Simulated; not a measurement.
Several starts with the same atoms were relaxed. Ti(OH)3, drawn as [OH][Ti]([OH])[OH]. Multiplicity 2 throughout.

Start A:

```xyz
7

Ti    -0.0267     0.0430     0.0895
O      1.4352    -0.1710    -0.7646
H      2.1339     0.0853    -1.3696
O     -0.4043    -0.7409     1.5849
H      0.0684    -1.3618     2.1469
O     -1.2234     1.0953    -0.5500
H     -1.9832     1.0501    -1.1373
```
Charge 0, spin multiplicity 2.

The numbers are results of PBE0/def2-TZVP, unrestricted as run, not measurements.

```
                                                          start                                                                           first stationary point  final structure  point group; torsions O2-Ti1-O4-H5, O2-Ti1-O6-H7 (°)  ΔE (kcal/mol)
-  ------------------------------------------------------------  -----------------------------------------------------------------------------------------------  ---------------  ----------------------------------------------------  -------------
A     torsions set: O2-Ti1-O4-H5 = 0 deg, O2-Ti1-O6-H7 = 90 deg                                                                                          minimum       same bonds                                          C3h; 0, -180            0.0
B                         flat 2D drawing taken as the geometry  first-order saddle (C2v; mode on H; against the end: sorted bond angles differing by up to 27°)       same bonds                                           C3h; 0, 180            0.0
C                       reference geometry (rough xTB geometry)                                                                                          minimum       same bonds                                          C3h; -180, 0            0.0
D  torsions set: O2-Ti1-O4-H5 = 120 deg, O2-Ti1-O6-H7 = 120 deg  first-order saddle (C2v; mode on H; against the end: sorted bond angles differing by up to 28°)       same bonds                                          C3h; 0, -180            0.0
E    torsions set: O2-Ti1-O4-H5 = 60 deg, O2-Ti1-O6-H7 = 90 deg                                                                                          minimum       same bonds                                          C3h; 0, -180            0.0
F    torsions set: O2-Ti1-O4-H5 = 180 deg, O2-Ti1-O6-H7 = 0 deg                                                                                          minimum       same bonds                                          C3h; -180, 0            0.0
G    torsions set: O2-Ti1-O4-H5 = 120 deg, O2-Ti1-O6-H7 = 0 deg                                                                                          minimum       same bonds                                           C3h; 180, 0            0.0
```

A symmetric start tends to keep its symmetry and may stop on a saddle point; such points were followed down their imaginary modes. ΔE is the electronic energy of the final structure above the lowest one found. Bonds are judged by distance (1.2 times the sum of covalent radii, 1.32 for bridging hydrogen, 1.5 where pieces are held stiffly; atoms across a flat four-ring of two O, N, S or halogen bridges, and doubly bridged s-block atoms, are not joined). An optimiser finds the nearest stationary point, so a lower structure may exist.
The multiplicity was held at 2; other spin states were not compared, and one may lie lower.
